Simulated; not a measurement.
Neutral meitnerium, configuration [Rn] 5f14 6d7 7s2 (a chosen configuration; the ground configuration is not known).

Calculated with a radial shooting solver on a logarithmic mesh with Libxc functionals: scalar-relativistic Kohn-Sham, SCAN, spin-unpolarised, spherical densities, finite nucleus; meta-GGA in the generalised Kohn-Sham scheme; Fermi nuclear charge, rms radius 6.02 fm (estimated from 0.836 A^(1/3) + 0.57 fm).

Energy parts (hartree):
| part | energy |
|---|---|
| total | -43595.8657 |
| kinetic | 56392.6136 |
| electron-nucleus | -115015.5449 |
| Hartree | 15675.8345 |
| exchange-correlation | -648.7690 |

Orbitals (lengths in bohr, moments of r in powers of bohr; r(max) is where P^2 peaks):
orbital  occ.  eigenvalue (hartree)    r(max)
1s          2             -6564.998  0.005667
2s          2             -1320.152   0.03616
2p          6             -1010.895   0.03304
3s          2             -351.6045    0.1042
3p          6             -268.5504    0.1118
3d         10             -214.9607   0.09259
4s          2             -99.02178    0.2311
4p          6             -72.07294    0.2561
4d         10             -51.57227    0.2588
4f         14             -32.14805    0.2191
5s          2             -24.81745    0.4628
5p          6             -15.97550    0.5270
5d         10              -8.60286    0.5802
6s          2              -4.08215    0.9349
6p          6              -1.85774     1.135
5f         14              -1.84816    0.6525
7s          2              -0.31151     2.279
6d          7              -0.22501     1.535

The highest occupied level is 6d at -6.123 eV. Summed over all electrons, <r^2> = 81.53 bohr^2, which gives a Langevin (diamagnetic) susceptibility term of -64.6 x 10^-6 cm^3/mol. The density falls to 0.001 e/bohr^3 at r = 4.52 bohr. The electron density at the nucleus is 3.073e+07 e/bohr^3 (large components only).

Cost: the calculation behind this took 0.18 s of wall time on one thread (processor not recorded).
